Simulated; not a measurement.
Reactions of `C[CH2][GeH]([F])[Cl]`.

Isolated molecules relaxed with PBE0-D4/def2-TZVP; ΔE leaves out vibrations. CCSD(T)/CBS is the MP2 limit (def2-TZVPP, def2-QZVPP) plus CCSD(T) − MP2 in def2-TZVPP, frozen cores. This one scheme is used for every species. Functionals use def2-TZVPP. Elements past krypton have def2 core potentials. For Ge, In outer-core shells are correlated without core-valence functions, which leaves a few kJ/mol of doubt a bond. Scalar relativity is left out up to krypton. One conformer a species, not always the lowest.

```tsv
reaction	CCSD(T)/CBS(def2) (eV)
`C[CH2][GeH]([F])[Cl]` + `N[Si](O)(F)Cl` → `CN[Si](O)(F)Cl` + `[CH3][GeH]([F])[Cl]`	0.35
`C[CH2][GeH]([F])[Cl]` + `[OH][Al]([OH])[F]` → `C[O][Al]([OH])[F]` + `[CH3][GeH]([F])[Cl]`	?
`C[CH2][GeH]([F])[Cl]` + CH₃NH₂ → `C[NH][GeH]([F])[Cl]` + `CC`	-0.25
`C[CH2][GeH]([F])[Cl]` + CH₃OH → `CCOC` + `[F][GeH2][Cl]`	0.74
`C[CH2][GeH]([F])[Cl]` + `C[NH][InH2]` → `CC[N](C)[InH2]` + `[F][GeH2][Cl]`	?
`C[CH2][GeH]([F])[Cl]` + NH₃ → `[NH2][GeH]([F])[Cl]` + `CC`	-0.22
```

Task: Fill in the missing values. (Estimate.)

Result: Computed: `C[CH2][GeH]([F])[Cl]` + `[OH][Al]([OH])[F]` → `C[O][Al]([OH])[F]` + `[CH3][GeH]([F])[Cl]`: +0.57 eV; `C[CH2][GeH]([F])[Cl]` + `C[NH][InH2]` → `CC[N](C)[InH2]` + `[F][GeH2][Cl]`: +0.63 eV.

Largest T1 diagnostic: 0.016, for `C[NH][InH2]`.

Wall times of runs on species here (4 to 15 atoms): PBE0-D4/def2-TZVPP single point (16 runs), 0.46 to 7 s each on 2 to 8 threads; PBE0-D4/def2-TZVP vibrational analysis (14 runs), 7.5 s to 5.2 min each on 2 to 8 threads, plus one NVIDIA H100 GPU for one of the runs. They ran on various AMD EPYC and Arm Neoverse processors (where recorded). Some hosts and some GPUs were shared, and the program was a development build.
